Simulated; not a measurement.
Relaxations of different proposals for one formula. Si(Me)(OEt)2H. Multiplicity 1 throughout.

Start A:

```xyz
22

Si     0.1151    -1.2697     0.5148
C     -0.5899    -2.5890    -0.6441
O     -0.9608    -0.1696     1.0514
C     -1.8339     0.6706     0.3418
C     -2.5698     1.5768     1.3186
O      1.3077    -0.6400    -0.3961
C      2.1669     0.4244    -0.0844
C      2.7690     0.9866    -1.3644
H      0.5494    -1.7349     1.8255
H     -1.0514    -2.1509    -1.5257
H     -1.3468    -3.1715    -0.1302
H      0.1800    -3.2726    -0.9838
H     -1.2668     1.2729    -0.3800
H     -2.5525     0.0599    -0.2185
H     -3.1334     0.9743     2.0254
H     -3.2519     2.2297     0.7803
H     -1.8579     2.1823     1.8729
H      1.6185     1.2050     0.4556
H      2.9610     0.0536     0.5753
H      1.9879     1.3994    -1.9982
H      3.4861     1.7691    -1.1259
H      3.2735     0.1938    -1.9103
```
Charge 0, spin multiplicity 1.

Calculation: B3LYP (VWN5)/def2-SVP, restricted.

```tsv
	start	first stationary point	final structure	point group	ΔE (kcal/mol)
A	reference geometry (rough xTB geometry)	minimum	same bonds, tetrahedral	C1	0.0
B	square planar, trans C/O, H/O	minimum	same bonds, tetrahedral	C1	0.0
C	ligands placed rigidly round Si1: trigonal monopyramidal	minimum	same bonds, tetrahedral	C1	0.0
D	trigonal monopyramidal, H at the apex	minimum	same bonds, tetrahedral	C1	0.0
E	square pyramidal with the centre at the apex	minimum	same bonds, tetrahedral; against D: another conformation, C–O–Si–O torsions 57/155° against 65/66°	C1	0.8
```

ΔE is the electronic energy of the final structure above the lowest one found. Bonds are judged by distance (1.2 times the sum of covalent radii, 1.32 for bridging hydrogen, 1.5 where pieces are held stiffly; atoms across a flat four-ring of two O, N, S or halogen bridges, and doubly bridged s-block atoms, are not joined). These are local relaxations, not a global search.
